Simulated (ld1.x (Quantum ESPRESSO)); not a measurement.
Building the TM potential for Cf (Z = 98) (PBEsol, scalar-relativistic).

```
Element                 : californium (Cf)
Generator               : ld1.x (Quantum ESPRESSO) 7.5
Type                    : norm-conserving Troullier–Martins (Kleinman–Bylander form)
Functional              : PBEsol
Relativity              : scalar-relativistic
Frozen core             : [Xe] 4f14 5d10
Valence charge          : 20
Reference configuration : 5f10 6s2 6p6 6d0 7s0 7p0 (charge +2)
Partial waves           : 6s (bound): rc 1.40 bohr; 6p (bound): rc 2.55 bohr; 6d (bound, empty): rc 3.55 bohr; 5f (bound): rc 0.30 bohr
Local potential         : the f channel
Core correction         : none
```

All-electron outer shells of the reference configuration (PBEsol, scalar-relativistic, ld1.x):

```json
{"shell": "5p", "level (eV)": "-276.32", "outermost node (bohr)": "0.37", "outermost maximum (bohr)": "0.63"}
{"shell": "5d", "level (eV)": "-140.62", "outermost node (bohr)": "0.39", "outermost maximum (bohr)": "0.71"}
{"shell": "6s", "level (eV)": "-70.77", "outermost node (bohr)": "0.69", "outermost maximum (bohr)": "1.18"}
{"shell": "6p", "level (eV)": "-38.51", "outermost node (bohr)": "0.79", "outermost maximum (bohr)": "1.44"}
{"shell": "5f", "level (eV)": "-18.35", "outermost node (bohr)": "0.38", "outermost maximum (bohr)": "0.87"}
{"shell": "7s", "level (eV)": "-15.23", "outermost node (bohr)": "1.54", "outermost maximum (bohr)": "2.94"}
{"shell": "6d", "level (eV)": "-13.06", "outermost node (bohr)": "0.94", "outermost maximum (bohr)": "2.15"}
{"shell": "7p", "level (eV)": "-9.77", "outermost node (bohr)": "1.97", "outermost maximum (bohr)": "3.92"}
```

**Question.** Does this generation succeed?

**Answer.** No. ld1.x (Quantum ESPRESSO) 7.5 stopped with "run_pseudo: Errors in PS-KS equation": the pseudo-atom solver did not find the valence states with the expected number of nodes, which is the usual sign of a ghost state. The 5f radius of 0.30 bohr lies inside the outermost node of the all-electron wave at 0.38 bohr. Before that it printed "Warning: n=4, l=3 expected 0 nodes, found 1".

Timing: the calculation behind this lasted 0.83 s of wall time on one thread (processor not recorded).
